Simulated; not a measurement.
Gas-phase electronic energies from the program, PBE0-D4/def2-TZVP geometries. CCSD(T)/CBS is the MP2 limit (def2-TZVPP, def2-QZVPP) plus CCSD(T) − MP2 in def2-TZVPP, frozen cores. This one scheme is used for every species. DFT in def2-TZVPP. HSE06 is defined as in plane-wave codes. Each species was taken in one conformer, which may not be the lowest.

`FC1=CB1` + CH₃NH₂ → `CNC1=CB1` + H–F  (substitution at a C–F bond)

`FC1=CB1`:

Cartesian coordinates in Å:
```
F -1.560 -1.229 0.504
C -0.522 -0.511 0.150
C -0.116 0.759 0.197
B 0.793 -0.246 -0.419
H -0.408 1.748 0.519
H 1.812 -0.520 -0.950
```

CH₃NH₂:

Cartesian coordinates in Å:
```
C 0.439 -0.349 -0.092
N -0.557 0.563 0.444
H 0.298 -0.634 -1.145
H 0.448 -1.266 0.502
H 1.430 0.101 0.001
H -1.483 0.160 0.377
H -0.575 1.424 -0.087
```

`CNC1=CB1`:

Z-matrix (Å, degrees):
```
C
N 1 1.441
H 1 1.095 2 111.8
H 1 1.094 2 111.4 3 121.6
H 1 1.089 2 108.2 3 -119.3
C 2 1.327 1 123.5 3 115.0
H 2 1.007 1 117.7 3 -63.0
B 6 1.483 2 156.9 1 1.5
C 6 1.365 2 142.0 1 -179.0
H 8 1.184 6 151.6 2 -0.4
H 9 1.081 6 139.3 2 0.3
```

H–F:

```xyz
2

F     0.007   -0.065   -0.455
H    -0.007    0.065    0.455
```

| level | ΔE (kcal/mol) |
| --- | --- |
| B97M-V | -18.4 |
| HSE06-D4 | -22.0 |
| CCSD(T)/def2-SVP | -20.6 |
| SCS-MP2/def2-TZVPP | -21.2 |

(1) What does CCSD(T)/CBS give? (Best estimate.)

Largest T1 diagnostic among the species: 0.012.

Results:

(1) The calculation gave: -21.6 kcal/mol. The listed levels differ from it by 3.2, -0.4, 1.0, 0.4 kcal/mol.

In def2-TZVPP, CCSD(T) changes the Hartree–Fock value by −4.1 kcal/mol (the triples alone add −0.5 kcal/mol) and MP2 changes it by −7.0 kcal/mol. At CCSD(T), def2-SVP lies +1.0 kcal/mol from the extrapolated value and def2-TZVPP +0.9 kcal/mol. Leaving LDA and LC-ωPBE aside and taking each functional with its dispersion term where it has one, the values, not all of them listed here, spread over 3.9 kcal/mol, from PBE-QIDH to B97M-V. LDA lies −3.9 kcal/mol from PBE without D4.

CCSD(T)/CBS has its own doubt, a few kJ/mol and more with outer-core shells, so smaller differences from it don't rank the levels.

Wall times of runs on species here (2 to 11 atoms): CCSD(T)/def2-SVP single point (4 runs), 0.15 to 7.5 s each; PBE0-D4/def2-TZVPP single point (4 runs), 0.15 to 3.7 s each; LC-wPBE/def2-TZVPP single point (2 runs), 0.7 to 3.7 s each; PBE0-D4/def2-TZVP relaxation (4 runs), 0.76 to 31 s each; MP2/def2-QZVPP single point (3 runs), 3.1 to 36 s each; PBE0-D4/def2-TZVP vibrational analysis (4 runs), 1.2 s to 3.7 min each. They ran on 2 threads of AMD EPYC 9R45 or Arm Neoverse V2 (where recorded). Some hosts were shared with other jobs. The program was a development build.
